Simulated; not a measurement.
Relaxation of Cu(NCMe)(NH2) (C₂H₅CuN₂) with RKS r2SCAN-D4/def2-SVP.

```sh
$ dft run in.yaml --threads 2 --pin off --events-out ev --progress --plain --max-ram 4352MiB
```

```yaml
crystal:
  periodic: [false, false, false]
  atoms:
    - {symbol: C, position_ang: [0.006440, 0.003830, 1.216370]}
    - {symbol: C, position_ang: [-0.008700, 0.001560, 2.645770]}
    - {symbol: Cu, position_ang: [0.011580, 0.001460, -1.634840]}
    - {symbol: N, position_ang: [0.021070, 0.003890, 0.057660]}
    - {symbol: N, position_ang: [0.004590, 0.000460, -3.384140]}
    - {symbol: H, position_ang: [-0.024040, 1.024370, 3.025170]}
    - {symbol: H, position_ang: [0.880950, -0.505490, 3.020660]}
    - {symbol: H, position_ang: [-0.894650, -0.525380, 3.001950]}
    - {symbol: H, position_ang: [0.818670, -0.016890, -3.978560]}
    - {symbol: H, position_ang: [-0.815900, 0.012170, -3.970040]}
basis:
  gaussian: {orbitals: def2-SVP}
hamiltonian: {xc: r2scan, dispersion: d4}
scf: {lower_state_search: "off"}
output: {orbitals: {seedname: orbitals}}
relax: {f_tol: 0.02, max_steps: 100}
```

Hardware: 2 threads of Arm Neoverse V1 on a shared host. Wall time 30 s.

Positions (Å) and forces (eV/Å) at steps 1, 2, 3, 4, 5, 6, 7, 8, 10 of 10:

```xyz
10
step=1 energy=-49762.7474 eV
C     0.006    0.004    1.216    0.010   -0.016    0.825
C    -0.009    0.002    2.646   -0.005    0.020    0.052
Cu    0.012    0.001   -1.635    0.025    0.002   -1.243
N     0.021    0.004    0.058   -0.012    0.000    0.481
N     0.005    0.000   -3.384   -0.018    0.002   -0.424
H    -0.024    1.024    3.025   -0.006    0.327    0.246
H     0.881   -0.505    3.021    0.278   -0.164    0.225
H    -0.895   -0.525    3.002   -0.275   -0.168    0.221
H     0.819   -0.017   -3.979    0.296   -0.007   -0.192
H    -0.816    0.012   -3.970   -0.292    0.004   -0.192
10
step=2 energy=-49762.8335 eV
C     0.006    0.005    1.232    0.021   -0.006   -0.326
C    -0.009    0.002    2.674   -0.002    0.009    0.019
Cu    0.013    0.005   -1.664    0.019   -0.005   -0.799
N     0.020    0.006    0.060   -0.030    0.003    1.326
N     0.005    0.006   -3.429   -0.011    0.009   -0.335
H    -0.024    1.028    3.068   -0.002    0.091    0.063
H     0.884   -0.509    3.059    0.080   -0.047    0.058
H    -0.898   -0.528    3.042   -0.078   -0.048    0.058
H     0.824   -0.021   -4.026    0.067   -0.004   -0.032
H    -0.821    0.008   -4.017   -0.064   -0.002   -0.033
10
step=3 energy=-49762.8733 eV
C     0.005    0.011    1.252    0.016    0.002   -0.089
C    -0.009   -0.003    2.698   -0.001   -0.008    0.032
Cu    0.014    0.037   -1.691    0.009   -0.068   -0.241
N     0.019    0.021    0.081   -0.023    0.039    0.364
N     0.006    0.059   -3.472    0.001    0.041   -0.309
H    -0.024    1.022    3.106    0.000   -0.016   -0.025
H     0.886   -0.517    3.084   -0.010    0.007   -0.016
H    -0.899   -0.537    3.068    0.010    0.007   -0.015
H     0.825   -0.062   -4.068   -0.126    0.001    0.152
H    -0.823   -0.031   -4.059    0.125   -0.004    0.147
10
step=4 energy=-49762.8816 eV
C     0.004    0.019    1.257    0.013    0.002   -0.018
C    -0.009   -0.009    2.703   -0.001   -0.016    0.023
Cu    0.015    0.076   -1.705    0.003   -0.131    0.078
N     0.017    0.043    0.088   -0.017    0.072    0.000
N     0.008    0.138   -3.489    0.013   -0.081   -0.710
H    -0.024    1.012    3.120    0.001   -0.021   -0.026
H     0.887   -0.527    3.083   -0.015    0.009   -0.016
H    -0.899   -0.547    3.068    0.015    0.009   -0.015
H     0.819   -0.119   -4.066   -0.250    0.086    0.348
H    -0.818   -0.085   -4.058    0.239    0.071    0.334
10
step=5 energy=-49762.8960 eV
C     0.003    0.015    1.253    0.010   -0.004    0.051
C    -0.008   -0.010    2.700   -0.001   -0.001    0.011
Cu    0.014    0.065   -1.711    0.002   -0.051   -0.084
N     0.015    0.037    0.085   -0.014    0.031   -0.063
N     0.009    0.177   -3.506    0.015    0.132    0.115
H    -0.023    1.013    3.110    0.001   -0.016   -0.016
H     0.888   -0.525    3.081   -0.013    0.006   -0.019
H    -0.899   -0.545    3.067    0.013    0.006   -0.019
H     0.819   -0.131   -4.042    0.015   -0.050    0.016
H    -0.817   -0.096   -4.035   -0.029   -0.052    0.008
10
step=6 energy=-49762.9036 eV
C     0.002    0.020    1.245    0.008    0.005   -0.046
C    -0.008   -0.013    2.691   -0.001   -0.004   -0.002
Cu    0.012    0.076   -1.719    0.003    0.000    0.059
N     0.011    0.046    0.077   -0.011   -0.002    0.056
N     0.011    0.225   -3.510    0.001    0.023   -0.099
H    -0.022    1.009    3.104    0.000   -0.008   -0.004
H     0.889   -0.530    3.067   -0.004    0.002   -0.004
H    -0.898   -0.550    3.055    0.004    0.002   -0.004
H     0.816   -0.159   -4.007   -0.026   -0.009    0.022
H    -0.813   -0.124   -4.003    0.026   -0.010    0.021
10
step=7 energy=-49762.9050 eV
C     0.003    0.043    1.241   -0.011   -0.051   -0.010
C    -0.007   -0.019    2.686    0.004    0.022    0.005
Cu    0.011    0.111   -1.726   -0.003   -0.003    0.073
N     0.007    0.078    0.074    0.006    0.029   -0.034
N     0.012    0.245   -3.524    0.000    0.006   -0.006
H    -0.022    0.995    3.115    0.000    0.005    0.024
H     0.890   -0.542    3.053   -0.002    0.000   -0.008
H    -0.898   -0.563    3.041    0.005    0.001   -0.014
H     0.814   -0.192   -3.983   -0.010   -0.005   -0.014
H    -0.811   -0.155   -3.980    0.012   -0.005   -0.015
10
step=8 energy=-49762.9040 eV rejected
C     0.001    0.064    1.241   -0.003    0.057    0.004
C    -0.007   -0.013    2.686    0.000   -0.086   -0.009
Cu    0.010    0.120   -1.723   -0.001    0.000    0.021
N     0.006    0.099    0.074    0.002    0.021   -0.007
N     0.013    0.236   -3.523    0.001    0.000   -0.004
H    -0.022    0.985    3.152    0.001    0.012   -0.069
H     0.889   -0.551    3.032    0.018    0.000    0.039
H    -0.895   -0.571    3.021   -0.017    0.000    0.039
H     0.814   -0.204   -3.980   -0.005   -0.001   -0.007
H    -0.809   -0.165   -3.980    0.005   -0.002   -0.007
10
step=10 energy=-49762.9054 eV
C    -0.001    0.048    1.241    0.001   -0.002    0.000
C    -0.007   -0.020    2.686    0.000    0.000   -0.001
Cu    0.008    0.119   -1.723    0.000    0.004    0.000
N     0.004    0.093    0.075   -0.001    0.001   -0.001
N     0.013    0.239   -3.523    0.002   -0.003   -0.001
H    -0.020    0.991    3.125    0.000    0.001    0.000
H     0.891   -0.546    3.046   -0.001    0.000    0.000
H    -0.896   -0.567    3.038    0.000   -0.001    0.001
H     0.815   -0.198   -3.982   -0.002    0.001    0.001
H    -0.808   -0.159   -3.984    0.000    0.000    0.001
```
